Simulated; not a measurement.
Results of a calculation; reference values are marked as such.
Kinetic energies: the exact non-interacting value of the Kohn-Sham orbitals and orbital-free approximations, in hartree. Species: I2+ [Kr] 4d10 5s2 5p3; Og [Rn] 5f14 6d10 7s2 7p6; P4+ [Ne] 3s1. Code: a radial shooting solver on a logarithmic mesh with Libxc functionals. Model: non-relativistic Kohn-Sham, exchange-only B88, spin-polarised, spherical densities, point nucleus. Every spin shell is full or empty, so the densities are truly spherical. Functionals are evaluated on that one density, not self-consistently.

| functional | I2+ | Og | P4+ |
|---|---|---|---|
| exact | 6916.98 | 46324.4 | 336.725 |
| Thomas-Fermi | 6556.5 | 44435 | 311.79 |
| TF + vW | 9377.1 | 58821 | 523.51 |
| TF + vW/9 | 6869.9 | 46033 | 335.31 |
| APBEK | 6924.6 | 46342 | 337.92 |
| Perdew 92 | 6870.5 | 46037 | 335.36 |
| Pearson | 6854.1 | 45981 | 331.30 |
| LKT | 8214.6 | 52694 | 445.00 |
| PG1 | 7935.3 | 51269 | 424.96 |
| DePristo-Kress | 6909.4 | 46225 | 337.28 |

Time and hardware: 3 timed runs behind this took 0.17 to 0.52 s of wall time each, on one thread (processor not recorded).
